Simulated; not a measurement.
Os15+, 61 electrons, occupied as [Kr] 4d10 4f13 5s2. Method: Dirac Kohn-Sham, LDA (Slater exchange, Perdew-Wang correlation), spin-unpolarised, spherical densities, finite nucleus; open shells are shared between the two j in proportion to 2j + 1; Fermi nuclear charge, rms radius 5.4126 fm; computed with a radial shooting solver on a logarithmic mesh with Libxc functionals.

Normalised radial functions P(r) = r R(r) (large component), r in bohr:

r	4p3/2
0.0009887	0.0030
0.001287	0.0049
0.001676	0.0080
0.002183	0.0130
0.002842	0.0211
0.003701	0.0339
0.004858	0.0547
0.006326	0.0858
0.008237	0.1322
0.01073	0.1989
0.01397	0.2901
0.01819	0.4056
0.02368	0.5350
0.03108	0.6522
0.04047	0.6942
0.0527	0.5891
0.06862	0.2723
0.08936	-0.2404
0.1164	-0.7747
0.1515	-0.9986
0.1989	-0.5874
0.259	0.3757
0.3372	1.3495
0.4391	1.7107
0.5717	1.3514
0.7444	0.7101
0.9694	0.2403
1.272	0.0451
1.657	0.0045
2.157	0.0002
2.809	0.0000

4p3/2: eigenvalue -754.08 eV, 2 radial nodes at r = 0.0797, 0.236 bohr, <r> = 0.466 bohr, 90 % of the charge inside 0.676 bohr.

The calculation behind this took 0.14 s of wall time on one thread (processor not recorded).
